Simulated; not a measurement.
Input file for the program: R-revPBE/def2-TZVPPD on BFH2 (SMILES BF) with ghost functions. Files ending in .json are basis or fitting sets from the Basis Set Exchange.

Input:
```yaml
crystal:
  periodic: [false, false, false]
  atoms:
    - {symbol: B, position_ang: [-0.12648168, -0.37308079, 1.43733706]}
    - {symbol: F, position_ang: [0.93690420, 0.37918232, 0.92206819]}
    - {symbol: H, position_ang: [-1.22100995, 0.09350058, 1.20949699]}
    - {symbol: H, position_ang: [-0.02571032, -1.56617162, 1.25309006]}
basis:
  gaussian:
    orbitals: def2-TZVPPD.json
    ghost_atoms:
      - {symbol: N, position_ang: [0.05793109, -0.19654714, 3.09406499]}
      - {symbol: H, position_ang: [0.00767695, 0.78687253, 3.34807106]}
      - {symbol: H, position_ang: [0.96514014, -0.55219767, 3.38493113]}
      - {symbol: H, position_ang: [-0.66638814, -0.70056836, 3.59764570]}
hamiltonian:
  xc: {name: revPBE}
scf: {lower_state_search: off}
```

The head of its log:

```
WARN dft: RAYON_NUM_THREADS=1 ignored (pool sized by the plan → 1); use --threads N
Functional definition: revPBE
these checks for a lower state are left out or cut short: stability, starts, cluster_reference, orbital_swaps, neighbouring_geometries, increment
integrals: 0.07 GiB planned
813 factors; their error is unknown
mean field: 0.74 GiB planned
mean field evaluation 1: about -3424.7011 eV, gradient 2.9e1 eV
mean field evaluation 2: about -3421.9577 eV, gradient 5.4e1 eV
```

**Question.** Predict the final total energy.

**Answer.** -125.9130 hartree.
